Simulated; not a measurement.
Reaction (ligand exchange at the Si–S bond): `S[SiH]1CN1` + NH₃ → `N[SiH]1CN1` + H₂S

Calculated with an electronic-structure code (gas phase, PBE0-D4/def2-TZVP geometries, no zero-point term in ΔE). CCSD(T)/CBS is the MP2 limit (def2-TZVPP, def2-QZVPP) plus CCSD(T) − MP2 in def2-TZVPP, frozen cores. This one scheme is used for every species. Functionals use def2-TZVPP. HSE06 is defined as in plane-wave codes. One conformer a species, not always the lowest.

```csv
level,ΔE (kJ/mol)
revPBE-D4,13.5
HSE06-D4,9.2
BHLYP-D4,-2.4
BLYP,2.0
PBE0,7.6
HSE06,7.8
SCS-MP2/def2-TZVPP,0.6
MP2/def2-QZVPP,4.7
```

**Question.** What does CCSD(T)/CBS give? (Estimate.)

**Answer.** The calculation gave: +3.4 kJ/mol. The listed levels differ from it by 10.1, 5.8, -5.8, -1.4, 4.2, 4.4, -2.8, 1.3 kJ/mol.

Largest T1 diagnostic among the species: 0.012.

Leaving LDA and LC-ωPBE aside and taking each functional with its dispersion term where it has one, the values, not all of them listed here, spread over 18.4 kJ/mol, from CAM-B3LYP-D4 to revPBE-D4. LDA lies −7.6 kJ/mol from PBE without D4. From BLYP to BHLYP (50 % exact exchange), in def2-TZVPP and without D4, ΔE moves by −7.7 kJ/mol.

CCSD(T)/CBS has its own doubt, a few kJ/mol and more with outer-core shells, so smaller differences from it don't rank the levels.

Wall-clock times of runs on species here (3 to 10 atoms): revPBE-D4/def2-TZVPP single point (4 runs), 0.15 to 2.5 s each; PBE0-D4/def2-TZVP vibrational analysis (4 runs), 2.9 s to 3.2 min each. They ran on 2 threads of various AMD EPYC and Intel Xeon processors (where recorded). Some hosts were shared with other jobs. The program was a development build.
